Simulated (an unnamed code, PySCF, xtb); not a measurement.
Breaking the In1–H2 bond in H3In (SMILES [InH3]) (multiplicity 1 held, fragments rigid). Energies count from the point at 1.731 Å.
Geometry at that point (charge 0, multiplicity 1):
```xyz
4

In     0.00000     0.00000     0.00000
H      0.68665    -0.47438     1.51602
H     -0.39135     1.66044    -0.29091
H     -0.29530    -1.18606    -1.22511
```

```tsv
level	energy at R = 5.538 Å (eV)	cost
GFN2-xTB	3.414	-
R-HF/3-21G	6.660	-
U-HF/LANL2DZ	2.412	-
R-HF/def2-TZVPP	6.222	-
R-r2SCAN/def2-TZVPP	4.512	×3
U-r2SCAN/def2-TZVPP	3.137	-
R-B3LYP/LANL2DZ	4.915	-
U-B3LYP/LANL2DZ	3.287	-
R-MP2/def2-TZVPP	4.578	-
U-MP2/def2-TZVPP	3.068	-
R-SCS-MP2/def2-TZVPP	4.258	-
R-CCSD/def2-TZVPP	3.515	-
U-CCSD/def2-TZVPP	3.195	-
R-CCSD(T)/def2-TZVPP	2.849	×4
U-CCSD(T)/def2-TZVPP	3.200	-
R-CCSDT/def2-TZVPP	3.239	-
R-CCSDT(Q)/def2-TZVPP	3.203	×50
CASSCF(2,2)/def2-TZVPP	2.870	-
SC-NEVPT2 on CASSCF(2,2)/def2-TZVPP	3.101	-
FIC-MRCISD+Q on CASSCF(2,2)/def2-TZVPP	3.230	-
```

The rows run from 2.412 (U-HF/LANL2DZ) to 6.660 eV (R-HF/3-21G). In def2-TZVPP the value moves U-MP2 3.068, U-CCSD 3.195, U-CCSD(T) 3.200, a shift of 0.132 from U-MP2 to U-CCSD(T). At this distance R-CCSD ends too high (3.515 eV) and R-CCSD(T) drops too low (2.849 eV), beside 3.203 from R-CCSDT(Q) and 3.230 from FIC-MRCISD+Q: both are failures of the method on a closed-shell reference for a broken bond, not the bond's true energy.

Restricted levels (R-, RO-) in cc, def2 and unpolarised 6-31G sets keep to the state of the molecule at rest. Unrestricted levels (U-) break spin symmetry where that is lower. Active spaces are followed from a long bond inwards. Curves can end on different states.

Frozen-core correlation. Filled d and f shells under p-block atoms count as core. Rows in 3-21G, LANL2DZ carry no dispersion term and start afresh at each structure; the Pople sets are all-electron and without relativity. LANL2DZ brings its own core potentials from Na on.

Doubts at one or more of the structures used: a restricted determinant that unrestricted orbitals would lower (R-HF/3-21G, R-HF/def2-TZVPP, R-r2SCAN/def2-TZVPP, R-MP2/def2-TZVPP, R-SCS-MP2/def2-TZVPP, R-CCSD/def2-TZVPP, R-CCSD(T)/def2-TZVPP, R-CCSDT/def2-TZVPP, R-CCSDT(Q)/def2-TZVPP); a spin-contaminated determinant (U-HF/LANL2DZ, U-r2SCAN/def2-TZVPP, U-B3LYP/LANL2DZ, U-MP2/def2-TZVPP, U-CCSD/def2-TZVPP, U-CCSD(T)/def2-TZVPP); other coupled-cluster roots lie near (R-CCSD/def2-TZVPP, R-CCSD(T)/def2-TZVPP, R-CCSDT/def2-TZVPP, R-CCSDT(Q)/def2-TZVPP); T1 above 0.05 (R-CCSD/def2-TZVPP, R-CCSD(T)/def2-TZVPP, R-CCSDT/def2-TZVPP, R-CCSDT(Q)/def2-TZVPP).

Run with the unnamed code (Gaussian orbitals); PySCF for 3-21G rows, LANL2DZ rows; xtb for the GFN methods.  In def2 rows elements past Kr take small-core potentials, without spin–orbit coupling. The GFN methods have no spin term and hold the electronic entropy of 300 K.

Costs are rough ratios of core time to R-PBE/def2-TZVPP (about 1.4 s over the structures, on one shared machine); a dash marks a level with no comparable run of its own.

The unnamed code is an electronic-structure program.
